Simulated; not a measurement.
Here is a job for the program.
Input:
```yaml
crystal:
  periodic: [false, false, false]
  atoms:
    - {symbol: P, position_ang: [-0.00149906, 0.07431072, 0.08210974]}
    - {symbol: H, position_ang: [0.97078349, -0.55479397, -0.60060040]}
    - {symbol: H, position_ang: [-0.94829753, -0.55986685, -0.63104570]}
basis:
  gaussian:
    orbitals: cc-pVTZ
hamiltonian:
  xc: cam_b3lyp
total_charge: -1
```

Problem. What does this run give for the total energy, number of basis functions?

Solution. 
```json
{
  "total_energy": "-342.548209 Ha",
  "number_of_basis_functions": "62"
}
```

PH₂⁻ is a bound anion, but cc-pVTZ has no diffuse functions, so adding them would lower this energy.
